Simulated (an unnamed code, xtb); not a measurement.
PBE against PBE0 for Al2(mu-Cl)2Cl4, multiplicity 1. Each level is taken at its own relaxed geometries (xtb for GFN2-xTB; the unnamed code for the rest; where no basis is named, def2-SVP; DFT functionals carry a dispersion term only where D3 is named).

The structure compared is the lowest at PBE0 among those that both levels reach and that pass the checks made (modes over 15 cm⁻¹, clear bonding, no singlet with degenerate open orbitals and, where defined, T1 under 0.022 for singlets or 0.03 for open shells and <S²> within 0.1 of the pure value). Its geometry at PBE0:

```xyz
8

Al    -0.0770     1.1832    -1.0853
Al     0.0770    -1.1825     1.0861
Cl    -1.6190    -0.0053     0.1090
Cl    -0.0459     3.1605    -0.4278
Cl    -0.2045     0.6767    -3.1028
Cl     1.6195     0.0133    -0.1004
Cl     0.2049    -0.6908     3.1072
Cl     0.0449    -3.1550     0.4141
```
Charge 0, spin multiplicity 1.

```csv
quantity,GFN2-xTB,PBE,PBE0,PBE − PBE0
shortest Cl–Al bond (Å),2.026,2.098,2.084,+0.014
longest Cl–Al bond (Å),2.248,2.302,2.284,+0.018
highest mode (cm⁻¹),645,623,644,-20
harmonic zero-point energy (kcal/mol),6.24,6.76,7.00,-0.24
```

The ab initio and DFT runs are restricted. PBE started from a stationary point reached with GFN2-xTB; PBE0 started from a stationary point reached with GFN2-xTB. Only some starts were tried; other isomers or loose complexes may lie lower. Modes are matched by rank, not by symmetry. 

PBE0 is itself an approximate functional, so these are differences between two approximations. Differences are taken before rounding.
Bonds are judged by distance (1.2 times the sum of covalent radii, 1.32 for bridging hydrogen, 1.5 where pieces are held stiffly; atoms across a flat four-ring of two O, N, S or halogen bridges, and doubly bridged s-block atoms, are not joined).
